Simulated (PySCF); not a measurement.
HCdFS, singlet, geometry from GFN2-xTB (such geometries of metal compounds can be far from the true shape) (core potentials on Cd).

Here is a job for PySCF.
```python
from pyscf import gto, scf, mcscf
import numpy

mol = gto.M(
    atom='''
Cd    0.27237785   -0.13884116    0.38956985
F    -0.36381088   -1.97634073    0.10467599
S    -0.61002898    1.37195062   -1.17925333
H    -0.03937530    2.50023252   -0.77338336
''',
    basis='def2-svp',
    ecp={'Cd': 'def2-svp'},
    verbose=3,
)

mf = scf.RHF(mol)
mf.kernel()
mc = mcscf.CASSCF(mf, 5, 4)
mc.fix_spin_(ss=0.0)
mc = mc.newton()
mc.kernel()
occ = numpy.linalg.eigvalsh(mc.fcisolver.make_rdm1(mc.ci, mc.ncas, mc.nelecas))[::-1]
ss = mc.fcisolver.spin_square(mc.ci, mc.ncas, mc.nelecas)[0]
print('natural occupations', occ.round(4), ' <S^2>', round(ss, 4))
```

### Question
What is the computed natural occupations of the active orbitals (CASSCF(4,5)/def2-SVP in PySCF)?

### Answer
1.98, 1.97, 0.03, 0.02, 0.01

### Question
Give the nuclear repulsion energy at the level CASSCF(4,5)/def2-SVP.

### Answer
152.7923 Eh

### Question
Predict the SCF-reference HOMO energy from CASSCF(4,5)/def2-SVP.

### Answer
-9.86 eV

### Question
Give the SCF-reference dipole moment at the level CASSCF(4,5)/def2-SVP.

### Answer
6.56 D

### Question
Give the total energy at the level CASSCF(4,5)/def2-SVP.

### Answer
-664.2212 Eh

### Question
Predict the SCF-reference HOMO-LUMO gap from CASSCF(4,5)/def2-SVP.

### Answer
9.11 eV
